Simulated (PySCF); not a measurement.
C2H3ClF2O2Si, SMILES CC(=O)O[Si](F)(F)Cl. Heavy atoms are numbered as in [CH3:1][C:2](=[O:3])[O:4][Si:5]([F:6])([F:7])[Cl:8]. Hydrogens are named by the atom that carries them.

Geometry optimised at ωB97X-D3(BJ)/def2-SVP. The values are those of a single conformer.

Method: PBE/def2-TZVP run with PySCF.

ESP charges are fitted to the potential on shells at 1.4 to 2.0 van der Waals radii. Atomic charges (e), one atom of each kind:

| atom | IAO | Mulliken | meta-Löwdin | Löwdin | ESP fit |
|---|---|---|---|---|---|
| C1 (CH3) | -0.48 | -0.34 | -0.39 | (withheld) | -0.70 |
| C2 | 0.52 | 0.25 | 0.50 | -0.53 | 0.79 |
| O3 | -0.40 | -0.25 | -0.40 | (withheld) | -0.48 |
| O4 | -0.58 | -0.24 | -0.55 | 0.19 | -0.33 |
| Si5 | 1.66 | 0.77 | 1.52 | -0.47 | 0.47 |
| F6 | -0.49 | -0.23 | -0.45 | (withheld) | -0.15 |
| Cl8 | -0.26 | -0.15 | -0.23 | (withheld) | -0.05 |
| H on C1 | 0.18 | 0.15 | 0.15 | 0.14 | 0.21 |

### Question
What belongs in the gaps? (An estimate is asked for; the answer gives what the named calculation found.)

### Answer

- C1 (CH3), Löwdin: -0.26
- O3, Löwdin: 0.17
- F6, Löwdin: 0.07
- Cl8, Löwdin: 0.34

### Question
Give the Mayer and Wiberg (Löwdin basis) orders of the bonds. (Estimate from the structure and the level; the computed values follow.)

### Answer

```csv
bond,Mayer,Wiberg
C1–C2,1.02,1.28
C2–O3,2.07,2.69
C2–O4,1.07,1.60
O4–Si5,1.10,1.41
Si5–F6,1.21,1.77
Si5–F7,1.21,1.76
Si5–Cl8,1.27,1.93
```
